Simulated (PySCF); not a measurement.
# Two-component Hartree-Fock for U⁵⁸⁺ (uranium, charge +58)

Start: [Ar] 3d10 4s2 4p4; 4p1/2 filled at m_j = -1/2, +1/2; 4p3/2 filled at m_j = +1/2, +3/2. Calculated with PySCF 2.14 in an uncontracted even-tempered set (16 s from 9.9 bohr⁻², ratio 2.8; 14 p from 13 bohr⁻², ratio 2.8; 8 d from 23 bohr⁻², ratio 2.8; 4 f from 55 bohr⁻², ratio 3): generalised Hartree-Fock with the X2C-1e Hamiltonian and a Gaussian nucleus; one run each with spin-orbit coupling (SO) switched off, then screened by Boettger's factors.

```csv
spinor shell,electrons,"ε, spin-free (eV)","ε, screened SO (eV)",weight of nominal j (screened SO),"rms radius, screened SO (bohr)"
1s1/2,2,-119738.6,-119653.0,1.000,0.0153
2s1/2,2,-25298.4,-25268.4,1.000,0.0618
2p1/2,2,-21647.4,-24475.4,1.000,0.0517
2p3/2,4,-21647.4,-20633.2,1.000,0.0613
3s1/2,2,-8824.0,-8811.7,1.000,0.156
3p1/2,2,-7785.3,-8465.2,1.000,0.148
3p3/2,4,-7785.3,-7530.0,1.000,0.166
3d3/2,4,-6894.2,-7002.1,1.000,0.143
3d5/2,6,-6894.2,-6810.7,1.000,0.147
4s1/2,2,-4194.2,-4190.0,1.000,0.326
4p1/2,2,-3831.4,-4049.5,1.000,0.315
4p3/2,2,-3831.4,-3747.0,1.000,0.336
```

```tsv
quantity	spin-free	screened SO
E (hartree)	-25221.47154	-25312.12737
M_J	2	2
⟨J²⟩	6.000	6.001
⟨L²⟩	2.000	3.438
⟨S²⟩	2.000	1.516
```

Each row is a mean over spinors that exchange with the open shell spreads.

Breit and QED terms are absent; they matter most for the inner s and p1/2 levels.

Densities and radii are taken from the X2C orbitals without a picture-change correction, which distorts them close to the nucleus.

Without spin-orbit coupling the j labels of p, d and f shells carry no meaning; the spin-free column gives the mean over the occupied spinors of each nl shell.

Time and hardware: of two timed runs behind this, the shorter took 9.1 s of wall time and the longer 19 s, on one thread of AMD EPYC 7R43. The hosts were shared with other jobs. Work shared with other runs, such as the integrals, isn't counted.
